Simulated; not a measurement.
Species: Th24+. Configuration: [Xe] 4f10 6s2 (not the ground configuration). Calculated with a radial shooting solver on a logarithmic mesh with Libxc functionals: scalar-relativistic Kohn-Sham, LDA (Slater exchange, Perdew-Wang correlation), spin-unpolarised, spherical densities, point nucleus.

Unscreened Slater integrals over Kohn-Sham orbitals (cm^-1).

| integral | value |
|---|---|
| F0(6s,6s) | 180760 |
| F0(6s,5p) | 210380 |
| G1(6s,5p) | 22306 |
| F0(6s,5s) | 214240 |
| G0(6s,5s) | 15009 |
| F0(6s,4f) | 235890 |
| G3(6s,4f) | 11979 |
| F0(5p,5p) | 285010 |
| F2(5p,5p) | 153540 |
| F0(5p,5s) | 296010 |
| G1(5p,5s) | 198220 |
| F0(5p,4f) | 348230 |
| F2(5p,4f) | 114510 |
| G2(5p,4f) | 34516 |
| G4(5p,4f) | 32525 |
| F0(5s,5s) | 309130 |
| F0(5s,4f) | 371450 |
| G3(5s,4f) | 42014 |
| F0(4f,4f) | 574390 |
| F2(4f,4f) | 300140 |
| F4(4f,4f) | 194780 |
| F6(4f,4f) | 142150 |

Derived for the open shells (J is the average intra-shell exchange parameter used in DFT+U). 4f: F4/F2 = 0.649, F6/F2 = 0.474, J = (286 F2 + 195 F4 + 250 F6)/6435 = 24760 cm^-1.

Timing: the calculation behind this took 0.15 s on one thread (processor not recorded).
